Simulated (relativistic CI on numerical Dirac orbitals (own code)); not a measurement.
# Hyperfine structure of Th LXXXVII, mass number 229

Calculated at this level of theory: Dirac-Coulomb-Breit CI, KLI orbitals optimised for each configuration, QED by a radiative potential, unscaled Slater integrals (own radial code, finite nucleus).

Configuration list (outside the closed core 1s2): 2s², 2s2p, 2p², 2p3s, 2p3p, 2s3s, 2s3p, 2s3d, 2s4s, 2s4p, 2s4d, 2s4f, 3s², 3s3p, 3p². Levels of other configurations are missing.

Nuclear spin I = 5/2, μ = 0.46 μN, Q = 3.11 b (tables of Stone and Pyykkö). The electronic factors are computed for point nuclear moments, without core polarisation or the Bohr-Weisskopf and QED corrections.

```
    Level  E (10³ cm⁻¹)  A (GHz)  B (GHz)
2s2p ³P°1          2346     8083     -455
2s2p ³P°2         31915     3256    10600
2s2p ¹P°1         32873    -2637     5760
  2p² ³P1         34960     -642     5300
  2p² ¹D2         35095     1247    10300
  2p² ³P2         65017    304.4      311
 2s3s ³S1        141623     7862    -4.36
2s3p ³P°1        142521     6695     1.03
```

Levels with J = 0, under 50 % of one LS term, or S terms without an open s electron are left out. Small factors come from cancelling terms and can be off by tens of per cent or more.

At this charge energies of transitions that change n are usually good to better than 1 %, and those within a shell (Δn = 0) to a few per cent.

Question: Give the hyperfine levels of 2s2p ³P°1 relative to its centre of gravity.

Answer: With K = F(F + 1) − I(I + 1) − J(J + 1), E = AK/2 + B[¾K(K + 1) − I(I + 1)J(J + 1)]/[2I(2I − 1)J(2J − 1)]: F = 3/2: -28610, F = 5/2: -7719, F = 7/2: 20090 GHz.

LS names give the leading component of a level, which can be under half, so a name can repeat, a term be missing and a line seem to break the LS rules.

The calculation behind this took 0.35 s of wall time on one thread (processor not recorded).
